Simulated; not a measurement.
Species: Cm89+. Configuration: [He] 2s2 2p3. Calculated with a radial shooting solver on a logarithmic mesh with Libxc functionals: scalar-relativistic Kohn-Sham, r2SCAN, spin-polarised, spherical densities, finite nucleus; open shells are filled with parallel spins first (spin-orbit coupling, left out, can overturn this in heavy ions); meta-GGA in the generalised Kohn-Sham scheme; Fermi nuclear charge, rms radius 5.8153 fm.

Normalised radial functions P(r) = r R(r), r in bohr:

```
   r/bohr * 1s up, o 1s down (the largest magnitude, 7.7, reaches the edge; | marks zero, & curves that meet)
0.0007179 |                   &
0.0009808 |                       &
 0.001351 |                            &
 0.001845 |                                  &
 0.002541 |                                        &
   0.0035 |                                              &
 0.004781 |                                                   &
 0.006584 |                                                      &
 0.009067 |                                                      &
  0.01239 |                                                 &
  0.01706 |                                       &
   0.0233 |                           &
  0.03209 |              &
   0.0442 |     &
  0.06038 | &
  0.08315 &
   0.1145 &
   0.1564 &
   0.2154 &
   0.2943 &
   0.4053 &
```

1s up: eigenvalue -140069 eV, 0 radial nodes, <r> = 0.0128 bohr, 90 % of the charge inside 0.0238 bohr. 1s down: eigenvalue -139964 eV, 0 radial nodes, <r> = 0.0128 bohr, 90 % of the charge inside 0.0237 bohr.

The calculation behind this took 0.1 s of wall time on one thread (processor not recorded).
